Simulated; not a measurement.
[Mo(1,7-C2B9H11)(CO)3]2- (C5H11B9MoO3²⁻). The state is a singlet with charge -2. Geometry r2SCAN-D4/def2-SVP, basis def2-TZVP.

```json
{"run": "A", "HOMO (eV)": "2.42", "LUMO (eV)": "5.48"}
{"run": "B", "HOMO (eV)": "0.75", "LUMO (eV)": "6.63"}
{"run": "C", "HOMO (eV)": "2.29", "LUMO (eV)": "5.69"}
{"run": "D", "HOMO (eV)": "1.52", "LUMO (eV)": "6.12"}
```

In the def2 sets Mo takes a core potential; there is no spin–orbit coupling. Single mean-field runs in def2-TZVP are fitted with def2-universal-jkfit. A multiply charged anion in the gas phase is held together partly by the finite basis.

Question: The runs used BHLYP, PBE, PBE0, r2SCAN. Estimate which is which.

Answer: A PBE (0 % exact exchange); B BHLYP (50 % exact exchange); C r2SCAN (0 % exact exchange); D PBE0 (25 % exact exchange). Exact exchange lowers occupied and raises empty levels; among semilocal functionals meta-GGAs tend to open the gap a little, and such runs are hard to tell apart. The gap grows from 3.06 eV (PBE) to 5.88 eV (BHLYP). At PBE-D4/def2-TZVP, BHLYP-D4/def2-TZVP, r2SCAN-D4/def2-TZVP, PBE0-D4/def2-TZVP the highest occupied level of the charge -2 singlet lies above zero (up to 2.42 eV). The electron is either unbound and held by the finite basis, or the level is raised by self-interaction error.

Wall times with 29 atoms in the input: BHLYP-D4/def2-TZVP single point, 3.6 s; r2SCAN-D4/def2-TZVP single point, 4.6 s; PBE-D4/def2-TZVP single point, 5.5 s; PBE0-D4/def2-TZVP single point, 6 s. They ran on one NVIDIA H100 GPU, with 2 threads of AMD EPYC 7R13. This isn't a like-for-like benchmark. The hosts and some GPUs were shared, and the program was a development build.
